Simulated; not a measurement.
Species: neutral beryllium. Configuration: [He] 2s2.

All-electron calculation, Dirac Kohn-Sham, AM05, spin-unpolarised, spherical densities, finite nucleus; Fermi nuclear charge, rms radius 2.519 fm. Program: a radial shooting solver on a logarithmic mesh with Libxc functionals.

Energy parts (eV):
total: -394.463
kinetic: 391.327
electron-nucleus: -909.846
Hartree: 193.935
exchange-correlation: -69.878

Orbitals (lengths in bohr, moments of r in powers of bohr; r(max) is where P^2 peaks; r(90%) holds 90 % of the orbital's charge):
orbital	occ.	eigenvalue (eV)	r(90%)	r(max)
1s1/2	2	-105.0417	0.763	0.2681
2s1/2	2	-5.5257	4.15	2.059
2p1/2	0	-1.9561	5.49	2.316
2p3/2	0	-1.9553	5.50	2.317

The highest occupied level is 2s1/2 at -5.526 eV. Summed over all electrons, <r^2> = 16.93 bohr^2, which gives a Langevin (diamagnetic) susceptibility term of -13.4 x 10^-6 cm^3/mol. The electron density at the nucleus is 35.28 e/bohr^3. For comparison, the ionisation energy in NIST's Atomic Spectra Database is 9.323 eV (measured). In exact Kohn-Sham theory the highest level is minus the ionisation energy, but local and semilocal functionals leave it too shallow, through self-interaction and a potential that decays too fast; potentials with the right tail come closer.

Timing: the run behind this took 0.05 s on one thread of AMD EPYC 7R43. The host was shared with other jobs, which can slow a run.
